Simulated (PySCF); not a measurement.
Several molecules and their computed UV-vis stick spectra, shuffled. The calculation used TDDFT CAM-B3LYP/def2-SVPD, vertical, gas phase, core orbitals frozen in the response in PySCF 2.14.0, density-fitted response routines. Geometries: GFN2-xTB; one conformer of each isolated species. Triplets are in the Tamm–Dancoff approximation.

A. `C(Oc1ccsn1)(F)(F)F`
B. `OC/P=P\C(F)(F)F`
C. `C=C(F)Cl`
D. `C=CC(=O)C=C`
E. `CC1=COC=C1`

Lowest singlet levels (six at most, fewer where fewer were computed) with oscillator strengths:

1. 218 nm (f 0.146); 205 nm (f 0.001); 200 nm (f 0.001); 193 nm (f 0.050); 175 nm (f 0.000); 170 nm (f 0.013); T1 4.12 eV
2. 364 nm (f 0.000); 225 nm (f 0.010); 221 nm (f 0.489); 184 nm (f 0.000); 175 nm (f 0.001); 174 nm (f 0.000); T1 2.98 eV
3. 199 nm (f 0.149); 194 nm (f 0.000); 179 nm (f 0.007); 178 nm (f 0.008); 170 nm (f 0.030); 161 nm (f 0.003); T1 4.05 eV
4. 378 nm (f 0.004); 347 nm (f 0.002); 283 nm (f 0.130); 228 nm (f 0.009); 215 nm (f 0.007); 197 nm (f 0.043); T1 2.00 eV
5. 181 nm (f 0.000); 174 nm (f 0.347); 169 nm (f 0.007); 153 nm (f 0.001); 148 nm (f 0.014); 147 nm (f 0.010); T1 4.31 eV

Problem. Match each spectrum to its molecule.

Solution. 1 = A, 2 = D, 3 = E, 4 = B, 5 = C.
- A: S1 at 5.68 eV, HOMO→LUMO (93%); Löwdin shares by element: HOMO sulfur 41%, carbon 27% or more, oxygen 11% (atoms not listed hold the other 20%); LUMO carbon 40% or more, sulfur 22%, nitrogen 18% (atoms not listed hold the other 20%); HOMO -9.07 and LUMO -0.33 eV; point group Cs, 1 of its 6 listed states under f = 0.0005.
- B: S1 at 3.28 eV, HOMO→LUMO (62%), HOMO-1→LUMO (27%), HOMO-2→LUMO (9%); Löwdin shares by element: HOMO phosphorus 54%, oxygen 25%, carbon 10% or more; LUMO phosphorus 81%, carbon 10%; HOMO -9.04 and LUMO -2.31 eV.
- C: S1 at 6.85 eV, HOMO→LUMO+1 (47%), HOMO→LUMO+2 (37%); Löwdin shares by element: HOMO carbon 62%, chlorine 24%, fluorine 8%; LUMO carbon 63%, chlorine 14%, hydrogen 8% or more (atoms not listed hold the other 15%); HOMO -9.17 and LUMO 0.82 eV; point group Cs, 1 of its 6 listed states under f = 0.0005.
- D: S1 at 3.41 eV, HOMO→LUMO (96%); Löwdin shares by element: HOMO oxygen 63%, carbon 30% or more; LUMO carbon 51% or more, oxygen 17% (atoms not listed hold the other 32%); HOMO -8.97 and LUMO -1.27 eV; point group C2v, 3 of its 6 listed states under f = 0.0005.
- E: S1 at 6.23 eV, HOMO→LUMO (97%); Löwdin shares by element: HOMO carbon 82% or more (atoms not listed hold the other 18%); LUMO (one of a set within 0.03 eV) carbon 52% or more, oxygen 20% (atoms not listed hold the other 28%); HOMO -7.78 and LUMO 1.43 eV; point group Cs, 1 of its 6 listed states under f = 0.0005.
B and D have S1 within 0.13 eV of each other; their strongest listed levels stand at 4.38 eV (f 0.130) and 5.60 eV (f 0.489).

Cost: 5 timed runs behind this (TDDFT CAM-B3LYP/def2-SVPD; inputs of 6 to 12 atoms) needed 6 s to 1.8 min of wall time each (median 19 s), on one thread of Arm Neoverse V2 (where recorded). Some hosts were shared with other jobs.
